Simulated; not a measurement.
Ideal-gas functions of BH$_{5}$SiZn$_{2}$, SMILES `[BH2][Zn][SiH2][ZnH]` at 298.15 K and 1 bar, from a frequency run at PBE0-D4/def2-TZVP.

Molar mass 174.72 g/mol, point group C1 (symmetry number 1), electronic degeneracy 1, moments of inertia 67.862, 737.18, 795.27 u Å². Harmonic wavenumbers (cm⁻¹, unscaled): 38, 46, 94, 108, 266, 268, 356, 406, 406, 494, 516, 571, 594, 805, 908, 1149, 1836, 2149, 2156, 2553, 2631.

Use S(trans) = R[1.5 ln M + 2.5 ln T − 1.1517]; rotational temperatures θ = 24.2544 K / I; S(rot) = R[ln(√π/σ · √(T³/θAθBθC)) + 1.5]; for each mode x = 1.438777 ν̃/T, S = R[x/(eˣ − 1) − ln(1 − e⁻ˣ)] and H = RT x/(eˣ − 1); 1 cm⁻¹ = 0.0119627 kJ/mol; R = 8.31446 J/(mol·K).

By hand: the entropy, in J/(mol·K).

Translation 173.2. Rotation: θ = 0.3574, 0.0329, 0.0305 K, giving 121.3. Vibration, mode by mode: 22.43, 20.85, 14.96, 13.83, 6.79, 6.73, 4.77, 3.94, 3.94, 2.82, 2.59, 2.10, 1.93, 0.85, 0.57, 0.21, 0.01, 0.00, 0.00, 0.00, 0.00, in all 109.3. Electronic 0.0. Sum 403.8 J/(mol·K).

By hand: H − E and G − E in kJ/mol, counted from the electronic energy.

Zero-point energy ½ × 18350 × 0.0119627 = 109.8; thermal vibration 15.7; translation, rotation and pV give 4 RT = 9.9. H − E = 135.4 kJ/mol, and G − E = 135.4 − 298.15 × 403.8/1000 = 15.0 kJ/mol.

Vibration gives 27 % of the entropy, 72.1 J/(mol·K) of it from the modes under 150 cm⁻¹: soft modes count most, and the harmonic formula is weakest for them. The sum counts one conformer and one mirror image; others add a mixing term.

Wall-clock times of runs on this molecule (9 atoms): PBE0-D4/def2-TZVP relaxation, 16 s; PBE0-D4/def2-TZVP vibrational analysis, 39 s. They ran on one NVIDIA H100 GPU, with 2 threads of AMD EPYC 7R13. The hosts and some GPUs were shared, so the times are rough. The program was a development build.
